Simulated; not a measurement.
Reaction (ligand exchange at the Si–C bond): `C#C[Si](F)(F)Cl` + HCl → `F[Si](F)(Cl)Cl` + `C#C`

Calculated with an electronic-structure code (gas phase, PBE0-D4/def2-TZVP geometries, no zero-point term in ΔE). CCSD(T)/CBS is the MP2 limit (def2-TZVPP, def2-QZVPP) plus CCSD(T) − MP2 in def2-TZVPP, frozen cores. This one scheme is used for every species. DFT in def2-TZVPP. B3LYP here is the variant with VWN-RPA as its local correlation; programs differ in this.

Question: Is it downhill or uphill in electronic energy at CCSD(T)/CBS, and by how much? (Best estimate.)

Answer: the program gave: Downhill: ΔE = -53.8 kJ/mol.

Question: What do these levels give: PBE-QIDH, B3LYP, LC-ωPBE, MP2/def2-TZVPP, SCS-MP2/def2-TZVPP, MP2/def2-QZVPP? (Estimate.)

Answer: The calculation gave: PBE-QIDH -55.0, B3LYP -52.8, LC-ωPBE -57.9, MP2/def2-TZVPP -51.6, SCS-MP2/def2-TZVPP -50.1, MP2/def2-QZVPP -54.1 kJ/mol.

Largest T1 diagnostic among the species: 0.013.

In def2-TZVPP, CCSD(T) changes the Hartree–Fock value by +7.8 kJ/mol (the triples alone add +1.0 kJ/mol) and MP2 changes it by +5.9 kJ/mol. Leaving LDA and LC-ωPBE aside and taking each functional with its dispersion term where it has one, the values, not all of them listed here, spread over 8.0 kJ/mol, from ωB97M-V to BLYP-D4. From BLYP to BHLYP (50 % exact exchange), in def2-TZVPP and without D4, ΔE moves by −5.1 kJ/mol.

Wall times of runs on species here (2 to 7 atoms): BLYP-D4/def2-TZVPP single point (4 runs), 0.2 to 2.2 s each on 2 to 4 threads; PBE0-D4/def2-TZVP vibrational analysis (4 runs), 1.5 to 84 s each on 2 to 4 threads, plus one NVIDIA H100 GPU for one of the runs. They ran on AMD EPYC 7R13 or Arm Neoverse V2 (where recorded). Some hosts and some GPUs were shared, so the times are rough. The program was a development build.
